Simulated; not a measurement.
Someone proposes this structure and relaxes it. Ga(CH3)2(OH), start shape: trigonal planar.

```xyz
11

Ga    -0.2201    -0.3811     0.0799
C      1.7597    -0.3811     0.0799
H      2.1236    -0.3811     1.1074
H      2.1236    -1.2710    -0.4338
H      2.1236     0.5087    -0.4338
C     -1.2099     1.3334     0.0799
H     -1.3919     1.6485    -0.9476
H     -2.1625     1.2036     0.5937
H     -0.6212     2.0934     0.5937
O     -1.1599    -2.0091     0.0799
H     -1.3649    -2.3641    -0.7992
```
Charge 0, spin multiplicity 1.

Level of theory: B3LYP (VWN5)-D3(BJ)/def2-TZVP, restricted as run.

After 43 energy evaluations the energy has fallen by 6.98 kcal/mol and the intended bonds are there, in a shape that is trigonal planar. The end point (C1): minimum.

Final distances Ga1–C2 1.981 Å, Ga1–C6 1.970 Å, Ga1–O10 1.813 Å; angles at Ga1 112, 117, 130°.

Bonds are judged by distance (1.2 times the sum of covalent radii, 1.32 for bridging hydrogen, 1.5 where pieces are held stiffly; atoms across a flat four-ring of two O, N, S or halogen bridges, and doubly bridged s-block atoms, are not joined).
